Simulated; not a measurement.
Q: Coulomb parameter of the 5f shell of the fermium ion Fm2+ in the model configuration [Rn] 5f11 7p1, as a second difference U = [E(n + 1) + E(n - 1) - 2 E(n)] / (1)^2 with all orbitals relaxed. "Bare": the charge of the atom changes with n. "Screened": the 7p shell takes up the change at fixed total charge, which measures U(5f,5f) + U(7p,7p) - 2 U(5f,7p). Method: Dirac Kohn-Sham, BLYP, spin-unpolarised, spherical densities, point nucleus; open shells are shared between the two j in proportion to 2j + 1; computed with a radial shooting solver on a logarithmic mesh with Libxc functionals. Estimate both.

A: U(bare) = 14.766 eV, U(screened by 7p) = 6.109 eV.

Cost: 5 timed runs behind this took 0.3 to 0.32 s of wall time each (median 0.31 s), on one thread (processor not recorded).
